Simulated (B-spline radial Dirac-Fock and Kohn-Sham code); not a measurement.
Z = 101 (mendelevium), transition energy 1000 keV. Method: a Dirac-Hartree-Slater potential of the neutral atom with a Latter tail (no hole, which puts coefficients of high multipoles low close above an edge), finite nucleus with surface currents. Computed with a radial B-spline solver. Subshells that would emit electrons below 1 keV are left out.

**Question.** A pure transition shows α(K) = 0.00428, L1/L2 = 6.04 and L1/L3 = 18.1. What is its multipolarity?
A. M4
B. E3
C. E4
D. M1
E. E2
F. M3
G. M2
H. E1

**Answer.** H. For comparison, α(K), L1/L2, L1/L3 are E2 0.0130, 1.68, 13.5; E3 0.0288, 0.979, 12.5; E4 0.0544, 0.722, 10.4; M1 0.0656, 6.28, 324; M2 0.135, 5.27, 76.5; M3 0.215, 4.05, 18.9; M4 0.334, 3.25, 7.79.
